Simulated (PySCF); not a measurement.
**Electric field gradients of [Pt(CN)(CO)3]- (SMILES N#[C][Pt-](<-[C-]#[O+])(<-[C-]#[O+])<-[C-]#[O+])**

Bonds: Pt1-C2 2.111 Å, Pt1-C4 1.936 Å, Pt1-C6 1.936 Å, Pt1-C8 1.935 Å, C2-N3 1.167 Å, C4-O5 1.152 Å, C6-O7 1.152 Å, C8-O9 1.152 Å.

Total charge -1.

Level of theory for the field gradients with picture change: PBE0/pcSseg-1 (x2c-TZVPall-2c with s functions decontracted on Pt), 2c X2C, spin–orbit coupling included (SNSO), isolated molecule, Gaussian nuclear model, PBE0-D3(BJ)/def2-SVP geometry (PySCF 2.14 with density-fitted X2C routines).

Quadrupole moments (barn): 17O -0.02558, 14N 0.02044.

Task: Give Vzz, the asymmetry η and eQq/h.

Result: 
```
nucleus     atoms  Vzz (au)     η  eQq/h (MHz)
    17O  O5/O7/O9    -0.105  0.82         0.63
    14N        N3    -0.878  0.00        -4.22
```

Task: What do the heavy atoms' gradients become without picture change?

Result: 
| atoms | with picture change | without |
| --- | --- | --- |
| Pt1 | -0.316 | 0.076 |

Vzz in au. Without picture change the untransformed operator acts on decoupled orbitals, whose amplitude near the nucleus is too large, though p and d parts of opposite sign can make the total fall.

Run time: the PySCF run behind this (9 atoms in its input) took 8.9 min on one thread of Arm Neoverse V1, with a peak memory of 1.9 GiB. The host was shared with other jobs.
